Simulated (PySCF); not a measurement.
**29Si chemical shifts**

PySCF calculation with σ from GIAO-PBE0/pcSseg-1 and GFN2-xTB structure; one computed conformer, isolated molecule, equivalent nuclei averaged, relativity neglected.

Shieldings were converted by a linear fit to measured shifts: 29Si (scatter 8.9 ppm rms, 25.8 ppm with the 6 outliers that the fit left out vs TMS, solution or neat liquid). Occasional misses reach two or three times the rms, and more in compound classes unlike the fitted ones.

Q: Give the 29Si shifts of `C/N=C\COC[Si@H](C)[SiH3]`, `C=N[SiH2][Si@H](OC)C(C)C`, `C[C@H]1[SiH2][Si@@H](Cl)[SiH2]1`, `CCCCC(=O)[Si@H](N)[SiH3]`, `N#C[C@]1(C[SiH3])[C@@H]2C[C@@H]21`.

A: 
| compound | environment | δ (ppm) |
| --- | --- | --- |
| [CH3:1]/[N:2]=[CH:3]\[CH2:4][O:5][CH2:6][Si@H:7]([CH3:8])[SiH3:9] | Si7: silicon bonded to 2 C, Si, H | -42.8 |
| [CH3:1]/[N:2]=[CH:3]\[CH2:4][O:5][CH2:6][Si@H:7]([CH3:8])[SiH3:9] | Si9: silicon bonded to Si, 3 H | -107.4 |
| [CH2:1]=[N:2][SiH2:3][Si@H:4]([O:5][CH3:6])[CH:7]([CH3:8])[CH3:9] | Si4: silicon bonded to C, O, Si, H | -9.2 |
| [CH2:1]=[N:2][SiH2:3][Si@H:4]([O:5][CH3:6])[CH:7]([CH3:8])[CH3:9] | Si3: silicon bonded to N, Si, 2 H | -56.1 |
| [CH3:1][C@H:2]1[SiH2:3][Si@@H:4]([Cl:5])[SiH2:6]1 | Si4: silicon bonded to Cl, 2 Si, H, in a 4-membered ring | -7.7 |
| [CH3:1][C@H:2]1[SiH2:3][Si@@H:4]([Cl:5])[SiH2:6]1 | Si3/6: silicon bonded to C, Si, 2 H, in a 4-membered ring (×2) | -36.6 |
| [CH3:1][CH2:2][CH2:3][CH2:4][C:5](=[O:6])[Si@H:7]([NH2:8])[SiH3:9] | Si7: silicon bonded to C, N, Si, H | -51.3 |
| [CH3:1][CH2:2][CH2:3][CH2:4][C:5](=[O:6])[Si@H:7]([NH2:8])[SiH3:9] | Si9: silicon bonded to Si, 3 H | -107.4 |
| N#C[C@]1(C[SiH3])[C@@H]2C[C@@H]21 | silicon bonded to C, 3 H | -67.6 |

Q: Order these by 29Si shift, lowest first.
A. C#C[SiH2]OCC(Cl)Cl
B. C#C[SiH2][C@H]1CN1C=C
C. NCC#CC1=CC[SiH2]1
D. CC#C/C([SiH3])=C(\C)C(Cl)Cl

A: D (-69.7 ppm, silicon bonded to C, 3 H), B (-55.7 ppm, silicon bonded to 2 C, 2 H), A (-46.4 ppm, silicon bonded to C, O, 2 H), C (-35.4 ppm, silicon bonded to 2 C, 2 H, in a 4-membered ring).

Run times: 9 timed runs behind this (PBE0/pcSseg-1 NMR shielding; inputs of 14 to 24 atoms) took 22 s to 2.9 min of wall time each (median 68 s), on one thread of various Arm Neoverse and Intel Xeon processors. The hosts were shared with other jobs.
